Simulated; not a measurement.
Values are calculated unless marked as measured or tabulated.
Q: Coulomb parameter of the 4f shell of the terbium ion Tb3+ in the model configuration [Xe] 4f7 5d1, as a second difference U = [E(n + 1) + E(n - 1) - 2 E(n)] / (1)^2 with all orbitals relaxed. "Bare": the charge of the atom changes with n. "Screened": the 5d shell takes up the change at fixed total charge, which measures U(4f,4f) + U(5d,5d) - 2 U(4f,5d). Code: a radial shooting solver on a logarithmic mesh with Libxc functionals. Model: scalar-relativistic Kohn-Sham, LDA (Slater exchange, Perdew-Wang correlation), spin-unpolarised, spherical densities, finite nucleus; Fermi nuclear charge, rms radius 5.06 fm. Estimate both.

A: U(bare) = 19.866 eV, U(screened by 5d) = 5.700 eV, against the Slater integral F0(4f,4f) = 32.038 eV with frozen orbitals.

Time and hardware: 5 timed runs behind this took 0.17 s of wall time each, on one thread of Arm Neoverse N1. The hosts were shared with other jobs, which can slow a run.
